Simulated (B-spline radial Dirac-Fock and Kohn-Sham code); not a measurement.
## Core-level shifts of francium with charge state

Method: Dirac-Fock ΔSCF + Breit + QED. Computed with a B-spline atomic structure program. Each ion is free and in its tabulated ground configuration. Correlation and solid-state effects are left out.

Reference: Fr⁵⁷⁺, [Ar] 3d10 4s2, with 1s 104556.0 eV, 2p1/2 21270.2 eV, 2p3/2 18379.9 eV, 3s 7818.7 eV, 3p1/2 7499.0 eV, Kα1 (K-L3) 86176.1 eV, Kβ1 (K-M3) 97750.8 eV. Shifts from it, in eV (a dash: the subshell is empty, belongs to an open shell averaged over j, or its hole state is left out as unreliable):

| ion | configuration | 1s | 2p1/2 | 2p3/2 | 3s | 3p1/2 | Kα1 | Kβ1 |
| --- | --- | --- | --- | --- | --- | --- | --- | --- |
| Fr⁵⁸⁺ | [Ar] 3d10 4s1 | +114.3 | +107.5 | +105.9 | – | +94.3 | +8.45 | +21.75 |
| Fr⁵⁹⁺ | [Ar] 3d10 | +234.2 | +216.0 | +212.6 | +182.3 | +189.3 | +21.60 | +48.43 |
| Fr⁶⁰⁺ | [Ar] 3d9 | +438.5 | +415.9 | +409.7 | +331.2 | +341.0 | +28.82 | +108.06 |
| Fr⁶¹⁺ | [Ar] 3d8 | +645.3 | +618.0 | +608.9 | +481.3 | +494.0 | +36.36 | +168.87 |
| Fr⁶²⁺ | [Ar] 3d7 | +854.5 | +822.4 | +810.3 | +632.6 | +648.4 | +44.23 | +230.87 |
| Fr⁶³⁺ | [Ar] 3d6 | +1066.2 | +1029.0 | +1013.8 | +785.2 | +804.1 | +52.44 | +294.06 |
| Fr⁶⁴⁺ | [Ar] 3d5 | +1280.4 | +1237.8 | +1219.4 | +939.0 | +961.2 | +60.98 | +358.45 |
| Fr⁶⁵⁺ | [Ar] 3d4 | ? | ? | ? | ? | ? | ? | ? |
| Fr⁶⁶⁺ | [Ar] 3d3 | +1716.2 | +1662.2 | +1637.1 | +1250.2 | +1279.3 | +79.11 | +490.81 |
| Fr⁶⁷⁺ | [Ar] 3d2 | +1937.8 | +1877.7 | +1849.1 | +1407.6 | +1440.4 | +88.70 | +558.80 |

Question: Give the missing shifts for Fr⁶⁵⁺.

Answer: 1s +1497.1, 2p1/2 +1448.9, 2p3/2 +1427.2, 3s +1094.0, 3p1/2 +1119.6, Kα1 +69.87, Kβ1 +424.03 (eV).

Over this range K (1s) moves by +1937.8 eV and Kα1 by +88.7 eV: a line is a difference of two levels that shift in the same direction.
